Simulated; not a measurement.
A set of 12 reactions (redistribution), with CCSD(T)/CBS values in kJ/mol:

| reaction | ΔE |
| --- | --- |
| `FBN[CH2][SnH3]` + `C[SiH](O)O` → `C[SiH](O)[SnH3]` + `OCNBF` | 142.0 |
| `CN([SiH2]O)[SiH](F)F` + `CC(=O)[SiH3]` → `O=C([SiH3])[SiH](F)F` + `CN(C)[SiH2]O` | 168.8 |
| `N[SiH](O)[Si](N)(F)F` + `[SiH3]S` → `N[Si](F)(F)[SiH3]` + `N[SiH](O)S` | -21.5 |
| `BC[SiH3]` + `NC([SiH3])[AsH2]` → `[SiH3]CB[AsH2]` + `NC[SiH3]` | -51.3 |
| `CN[SiH](N)S` + `O[SiH](Cl)CF` → `CN[SiH](N)O` + `FC[SiH](S)Cl` | 1.9 |
| `B[SiH2]CCl` + `C[SiH](S)S` → `S[SiH2]CCl` + `B[SiH](C)S` | 7.7 |
| `O[SiH](O)[CH2][GeH3]` + `N[SiH2][SiH2][SiH3]` → `[SiH3][SiH2][SiH2][GeH3]` + `NC[SiH](O)O` | 102.3 |
| `F[B](F)[SnH3]` + `FB(F)c1ccccc1` → `FB(F)B(F)F` + `[SnH3][c]1ccccc1` | 61.7 |
| `N[Si](N)(F)F` + `[NH2][GeH2][Si](N)(O)O` → `[NH2][GeH2][Si](N)(F)F` + `N[Si](N)(O)O` | 11.0 |
| `[F][InH2]` + `[SiH3]C1=NC1` → `[InH2][C]1=NC1` + `F[SiH3]` | -46.6 |
| `C[Si](C)([SiH3])Cl` + `[AlH2][S][SiH3]` → `C[Si]([AlH2])([SiH3])Cl` + `CS[SiH3]` | 189.1 |
| `C[SiH](Cl)C#CO` + `O[BH][GeH3]` → `C[SiH](Cl)[GeH3]` + `OBC#CO` | -35.1 |

Gas-phase electronic energies from the program, PBE0-D4/def2-TZVP geometries. CCSD(T)/CBS is the MP2 limit (def2-TZVPP, def2-QZVPP) plus CCSD(T) − MP2 in def2-TZVPP, frozen cores. This one scheme is used for every species. DFT in def2-TZVPP. B3LYP here is the variant with VWN-RPA as its local correlation; programs differ in this. Elements past krypton have def2 core potentials. For As, Ge, In, Sn outer-core shells are correlated without core-valence functions, which leaves a few kJ/mol of doubt a bond. Scalar relativity is left out up to krypton. One conformer a species, not always the lowest. Close contacts that the SMILES don't draw, and that count in the energies: Cl···B 2.22 Å in `B[SiH2]CCl`.

Task: Give the mean, mean absolute and largest difference (level minus CCSD(T)/CBS, kJ/mol) for: PBE-D4, r2SCAN-D4, PBE0-D4, B3LYP-D4, ωB97M-V, PBE, PBE0, B3LYP, CCSD/def2-TZVPP, MP2/def2-QZVPP, SCS-MP2/def2-QZVPP, HF/CBS(def2), MP2/CBS(def2), CCSD/CBS(def2). (An estimate is asked.)

Result: Computed: 
```
             level  mean  mean absolute  largest
            PBE-D4  -4.7           11.5    -23.0
         r2SCAN-D4   0.1            5.1     11.9
           PBE0-D4  -3.4            7.8    -18.9
          B3LYP-D4  -2.1            5.0     -8.4
           ωB97M-V   0.9            2.8      9.2
               PBE  -5.2           11.6    -23.7
              PBE0  -3.9            7.9    -19.5
             B3LYP  -3.0            6.0     10.2
   CCSD/def2-TZVPP  -1.2            1.8     -8.9
    MP2/def2-QZVPP   2.7            4.6     10.4
SCS-MP2/def2-QZVPP   1.3            3.9      9.5
      HF/CBS(def2)  -2.1            8.1    -40.4
     MP2/CBS(def2)   3.0            4.3     10.8
    CCSD/CBS(def2)  -0.4            1.5     -7.4
```

The largest T1 diagnostic in the set is 0.016, for `[F][InH2]` (customary mark 0.02).

CCSD(T)/CBS is a level of theory with its own doubt, and the functionals carry their triple-zeta basis error, so these figures describe this set and don't rank the functionals.

Wall times of runs on species here (4 to 15 atoms): PBE-D4/def2-TZVPP single point (48 runs), 0.65 to 17 s each on 2 to 8 threads, plus one NVIDIA H100 GPU for 8 of the runs; r2SCAN-D4/def2-TZVPP single point (48 runs), 1.4 to 24 s each on 2 to 8 threads, plus one NVIDIA H100 GPU for 8 of the runs; B97M-V/def2-TZVPP single point (30 runs), 2.1 to 23 s each on 2 to 8 threads, plus one NVIDIA H100 GPU for 2 of the runs; MP2/def2-QZVPP single point (46 runs), 4.5 to 60 s each on 2 to 8 threads, plus one NVIDIA H100 GPU for 8 of the runs; PBE0-D4/def2-TZVP relaxation (48 runs), 2.8 s to 5.1 min each on 2 to 8 threads, plus one NVIDIA H100 GPU for 8 of the runs; PBE0-D4/def2-TZVP vibrational analysis (30 runs), 7.5 s to 6.4 min each on 2 to 8 threads, plus one NVIDIA H100 GPU for 2 of the runs. They ran on various AMD EPYC, Arm Neoverse and Intel Xeon processors (where recorded). Some hosts and some GPUs were shared, and the program was a development build.
